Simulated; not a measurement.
Results of a calculation; reference values are marked as such.
Problem. The table gives one normalised radial function P(r) = r R(r) (large component) of Th5+ in [Hg] 6p5 (r in bohr). Level of theory: Dirac Kohn-Sham, PBE, spin-unpolarised, spherical densities, point nucleus; open shells fill j = l - 1/2 first (a radial shooting solver on a logarithmic mesh with Libxc functionals).

r	P
0.0007516	0.0000
0.001002	0.0000
0.001348	0.0000
0.001798	0.0001
0.002417	0.0002
0.003249	0.0004
0.004334	0.0008
0.005827	0.0019
0.007771	0.0042
0.01045	0.0092
0.01405	0.0197
0.01874	0.0399
0.02519	0.0787
0.0336	0.1432
0.04517	0.2430
0.06073	0.3645
0.081	0.4538
0.1089	0.4172
0.1452	0.1639
0.1953	-0.2828
0.2625	-0.6360
0.3502	-0.5244
0.4708	0.1295
0.6279	0.8797
0.8442	1.2043
1.135	0.9445
1.514	0.4831
2.035	0.1507
2.715	0.0275
3.65	0.0023
4.907	0.0001

Which n and l does it have? It may be an empty orbital.

Solution. n = 5, l = 2: the number of nodes gives n - l - 1 = 2, the rise at small r points to l (this Dirac orbital starts as r^gamma with gamma = sqrt((l + 1)^2 - (Z/c)^2) = 2.93; the j = 5/2 orbital of l + 1 starts with the same power, but with a smaller coefficient, and then steepens), and the extent must fit the shell. The curve is that of 5d5/2; the two j differ most near the nucleus, where j = l - 1/2 has the larger amplitude, and in heavy atoms j = l - 1/2 is also the more compact. 5d5/2: eigenvalue -134.43 eV, 2 radial nodes at r = 0.163, 0.449 bohr, <r> = 0.938 bohr, 90 % of the charge inside 1.37 bohr.

Timing: the calculation behind this took 0.17 s (wall time) on one thread (processor not recorded).
